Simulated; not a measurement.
Relaxation path of Ge4 (start arrangement: planar ring). Level of theory: PBE-D3(BJ)/def2-TZVP, restricted as run.

```xyz
4

Ge     1.7024     0.0000     0.0000
Ge     0.0000     1.7024     0.0000
Ge    -1.7024     0.0000     0.0000
Ge     0.0000    -1.7024     0.0000
```
Charge 0, spin multiplicity 1.

Energy above the end point at the optimiser's evaluations (trial steps that it rejected included):

```
evaluation | kcal/mol
        1 | ############################## 44.85
        2 | ########################### 40.26
        3 | ########################### 40.18
        4 | ########################### 40.17
        5 | ########################## 38.32
        6 | ######### 13.56
        7 |  0.51
        8 |  0.02
        9 |  0.00
       10 |  0.00
```

Distances along the way (Å):

```tsv
evaluation	Ge2–Ge4
1	3.40
2	3.49
4	3.51
6	3.05
8	2.59
10	2.60
```

Outcome: the atoms rearrange to a network that is planar, 5 bonds (2 Ge with 2 neighbours, 2 Ge with 3 neighbours); minimum (D2h). The multiplicity was held at 1; other spin states were not compared, and one may lie lower.
